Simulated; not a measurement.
The numbers below are computed, except where a source is named.
Species: In4+. Configuration: [Ar] 3d10 4s2 4p5.75 4d9 4f0.25 (fractional occupations, a model configuration). Code: a radial shooting solver on a logarithmic mesh with Libxc functionals. Model: Dirac Kohn-Sham, BLYP, spin-unpolarised, spherical densities, point nucleus; open shells fill j = l - 1/2 first.

Unscreened Slater integrals over Kohn-Sham orbitals (eV). Large and small components are both included. Empty in this configuration: 4f7/2.

integral,value
"F0(4f5/2,4f5/2)",8.6708
"F2(4f5/2,4f5/2)",4.1483
"F4(4f5/2,4f5/2)",2.6225
"F0(4f5/2,4d5/2)",11.435
"F2(4f5/2,4d5/2)",3.5738
"F4(4f5/2,4d5/2)",1.9194
"G1(4f5/2,4d5/2)",3.4373
"G3(4f5/2,4d5/2)",2.0001
"G5(4f5/2,4d5/2)",1.3735
"F0(4f5/2,4d3/2)",11.451
"F2(4f5/2,4d3/2)",3.5444
"G1(4f5/2,4d3/2)",3.3915
"G3(4f5/2,4d3/2)",1.9731
"F0(4f5/2,4p3/2)",11.685
"F2(4f5/2,4p3/2)",3.0928
"G2(4f5/2,4p3/2)",1.8611
"G4(4f5/2,4p3/2)",1.2245
"F0(4f5/2,4f7/2)",8.6642
"F2(4f5/2,4f7/2)",4.1469
"F4(4f5/2,4f7/2)",2.6220
"G2(4f5/2,4f7/2)",4.1462
"G4(4f5/2,4f7/2)",2.6216
"G6(4f5/2,4f7/2)",1.8943
"F0(4d5/2,4d5/2)",22.207
"F2(4d5/2,4d5/2)",11.211
"F4(4d5/2,4d5/2)",7.3995
"F0(4d5/2,4d3/2)",22.327
"F2(4d5/2,4d3/2)",11.268
"G2(4d5/2,4d3/2)",11.261
"G4(4d5/2,4d3/2)",7.4331
"F0(4d5/2,4p3/2)",24.126
"F2(4d5/2,4p3/2)",12.162
"G1(4d5/2,4p3/2)",15.439
"G3(4d5/2,4p3/2)",9.5135
"F0(4d5/2,4f7/2)",11.416
"F2(4d5/2,4f7/2)",3.5606
"F4(4d5/2,4f7/2)",1.9106
"G1(4d5/2,4f7/2)",3.4200
"G3(4d5/2,4f7/2)",1.9901
"G5(4d5/2,4f7/2)",1.3666
"F0(4d3/2,4d3/2)",22.448
"F2(4d3/2,4d3/2)",11.329
"F0(4d3/2,4p3/2)",24.280
"F2(4d3/2,4p3/2)",12.268
"G1(4d3/2,4p3/2)",15.593
"G3(4d3/2,4p3/2)",9.6139
"F0(4d3/2,4f7/2)",11.432
"F2(4d3/2,4f7/2)",3.5312
"G3(4d3/2,4f7/2)",1.9616
"G5(4d3/2,4f7/2)",1.3470
"F0(4p3/2,4p3/2)",26.636
"F2(4p3/2,4p3/2)",13.979
"F0(4p3/2,4f7/2)",11.664
"F2(4p3/2,4f7/2)",3.0787
"G2(4p3/2,4f7/2)",1.8487
"G4(4p3/2,4f7/2)",1.2163
"F0(4f7/2,4f7/2)",8.6575
"F2(4f7/2,4f7/2)",4.1456
"F4(4f7/2,4f7/2)",2.6215
"F6(4f7/2,4f7/2)",1.8944

Timing: the calculation behind this took 0.15 s of wall time on one thread (processor not recorded).
